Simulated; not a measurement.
A set of 12 reactions (group exchange), with CCSD(T)/CBS values in kJ/mol:

```csv
reaction,ΔE
`CCOC` + `[CH3][SnH2][CH3]` → `[CH3][SnH]([CH3])[CH3]` + `COC`,-18.1
`OCCCS` + `CF` → `OCCCF` + CH₃SH,-11.1
`FB(F)S` + `C[SiH3]` → `C[SiH2]B(F)S` + H–F,154.2
`OC1BC1` + `CCF` → `C[C@@H](F)[C@@H]1BC1` + H₂O,-82.5
`NBOCF` + `NC(S)CS` → `NBC(N)S` + `FCOCS`,168.0
`OB[SiH2][SiH2]F` + BH₃ → `B[SiH2]BO` + `F[SiH3]`,15.0
`[SnH3][CH2][SnH3]` + `C#CC` → `CC#[C][SnH3]` + `[CH3][SnH3]`,-28.9
`[SiH3][Al]1[CH2][O]1` + `BN` → `N[BH][Al]1[CH2][O]1` + SiH₄,30.1
`CCS[SiH2]C` + `N=[CH][AlH2]` → `C[C](=N)[AlH2]` + `CCS[SiH3]`,22.7
`N/[C]([AlH2])=C\C=O` + `[NH2][GaH][SiH3]` → `[NH2][GaH][SiH2]C=O` + `C=[C](N)[AlH2]`,32.6
`N#C[CH2][AlH2]` + `CCN` → `NCC[CH2][AlH2]` + `C#N`,52.8
`[Cl][Sn]([Cl])([Cl])[Cl]` + `C#C` → `C#[C][Sn]([Cl])([Cl])[Cl]` + HCl,65.3
```

Isolated molecules relaxed with PBE0-D4/def2-TZVP; ΔE leaves out vibrations. CCSD(T)/CBS is the MP2 limit (def2-TZVPP, def2-QZVPP) plus CCSD(T) − MP2 in def2-TZVPP, frozen cores. This one scheme is used for every species. DFT in def2-TZVPP. B3LYP here is the variant with VWN-RPA as its local correlation; programs differ in this. def2 core potentials past Kr. For Ga, Sn outer-core shells are correlated without core-valence functions, which leaves a few kJ/mol of doubt a bond. Scalar relativity is left out up to krypton. One conformer a species, not always the lowest.

Q: Give the mean, mean absolute and largest difference (level minus CCSD(T)/CBS, kJ/mol) for: PBE-D4, r2SCAN-D4, PBE0-D4, ωB97X-V, ωB97M-V, PBE0, B3LYP, HF/def2-TZVPP, MP2/def2-TZVPP, CCSD/def2-TZVPP, CCSD(T)/def2-TZVPP, HF/def2-QZVPP, MP2/CBS(def2), CCSD/CBS(def2). (An estimate is asked.)

A: Computed: 
```
             level  mean  mean absolute  largest
            PBE-D4   0.9            6.5    -14.8
         r2SCAN-D4   3.0            6.6     12.7
           PBE0-D4   2.2            5.5     10.5
           ωB97X-V   2.2            5.6     11.4
           ωB97M-V   1.8            4.6     12.3
              PBE0   2.7            7.1     14.4
             B3LYP   4.1            9.9     22.5
     HF/def2-TZVPP   6.9           11.9     42.2
    MP2/def2-TZVPP   0.2            4.0     -9.6
   CCSD/def2-TZVPP   0.4            4.0     11.9
CCSD(T)/def2-TZVPP  -0.3            3.2     -9.6
     HF/def2-QZVPP   7.0           12.1     42.7
     MP2/CBS(def2)   0.5            2.8     -8.0
    CCSD/CBS(def2)   0.8            1.5      5.1
```

The largest T1 diagnostic in the set is 0.017, for `[SiH3][Al]1[CH2][O]1` (customary mark 0.02).

CCSD(T)/CBS is a level of theory with its own doubt, and the functionals carry their triple-zeta basis error, so these figures describe this set and don't rank the functionals.

Wall-clock times of runs on species here (2 to 15 atoms): PBE-D4/def2-TZVPP single point (48 runs), 0.2 to 8 s each on 2 to 4 threads, plus one NVIDIA H100 GPU for one of the runs; B97M-V/def2-TZVPP single point (38 runs), 0.45 to 17 s each on 2 to 4 threads; PBE0-D4/def2-TZVP relaxation (48 runs), 0.65 s to 2.9 min each on 2 to 4 threads, plus one NVIDIA H100 GPU for one of the runs; CCSD(T)/def2-TZVPP single point (48 runs), 0.25 s to 18 min each on 2 to 4 threads, plus one NVIDIA H100 GPU for 3 of the runs. They ran on various AMD EPYC, Arm Neoverse and Intel Xeon processors (where recorded). Some hosts and some GPUs were shared, so the times are rough. The program was a development build.
